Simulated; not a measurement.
Compare A (`O=C1C[SiH]1[SiH3]`) with its isomer B (`O[SiH2]C#C[SiH3]`).

Isolated molecules relaxed with PBE0-D4/def2-TZVP; ΔE leaves out vibrations. CBS: MP2 limit from def2 TZ/QZ plus the TZ coupled-cluster correction, frozen cores. DFT in def2-TZVPP. B3LYP here is the variant with VWN-RPA as its local correlation; programs differ in this. Each species was taken in one conformer, which may not be the lowest.

Which isomer does CCSD(T)/CBS put lower? Give the gap. (Best estimate.)

Computed: B, by 52.1 kcal/mol.

Give E(B) − E(A) in kcal/mol with PBE-D4, CCSD(T)/def2-SVP, B3LYP, PBE0-D4, HF/def2-TZVPP, MP2/def2-TZVPP, CCSD/def2-TZVPP. (An estimate is asked.)

The calculation gave: PBE-D4 -32.9, CCSD(T)/def2-SVP -41.3, B3LYP -47.7, PBE0-D4 -37.8, HF/def2-TZVPP -63.0, MP2/def2-TZVPP -55.5, CCSD/def2-TZVPP -52.9. None reverses the order clearly.

Largest T1 diagnostic: 0.017.

From PBE to PBE0 (25 % exact exchange), in def2-TZVPP and without D4, E(B) − E(A) moves by −4.9 kcal/mol. In def2-TZVPP, CCSD(T) changes the Hartree–Fock value by +12.2 kcal/mol (the triples alone add +2.2 kcal/mol) and MP2 changes it by +7.4 kcal/mol.

Wall-clock times of runs on species here (11 atoms): PBE-D4/def2-TZVPP single point (2 runs), 2.5 to 3.1 s each; PBE0-D4/def2-TZVP vibrational analysis (2 runs), 2.5 to 2.8 min each. They ran on 4 threads of Arm Neoverse V1 or Arm Neoverse V2 (where recorded). Some hosts were shared, and the program was a development build.
